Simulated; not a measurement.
The gradient vanishes at this geometry of CH6BN (drawn as BNC) (point group Cs).

```xyz
9

B      0.7851     1.1838     0.0136
N     -0.3328     0.3700     0.1701
C     -0.4249    -1.0593    -0.0917
H      0.6883     2.3536     0.2771
H      1.8110     0.6905    -0.3799
H     -1.2031     0.7801     0.5022
H     -0.6962    -1.6196     0.8174
H     -1.1774    -1.2802    -0.8658
H      0.5499    -1.4191    -0.4430
```
Charge 0, spin multiplicity 1.

Task: Is this stationary point a minimum or a saddle point for PBE/def2-TZVP, restricted? Give the evidence from the Hessian.

Result: Minimum. Harmonic wavenumbers (cm⁻¹): 182, 390, 429, 794, 868, 955, 958, 1108, 1132, 1161, 1306, 1401 (the lowest ones).
